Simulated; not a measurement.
**Question.** Name a neutral molecule of B, C, Cl, F, O, Si and H with HOMO energy (ωB97M-V/def2-TZVPP) between -10.10 and -9.80 eV and LUMO energy (ωB97M-V/def2-TZVPP) between -0.40 and -0.10 eV (PBE0-D4/def2-TZVP geometry).

**Answer.** `FCO[SiH2]BCl` (-10.01 eV, -0.24 eV). Other molecules can fit too; these were computed, each in one conformer that needn't be the lowest.

Wall time of a run on this molecule: PBE0-D4/def2-TZVP relaxation, 4.4 min. It ran on 4 threads of Intel Xeon Platinum 8259CL. Shared host; development build.
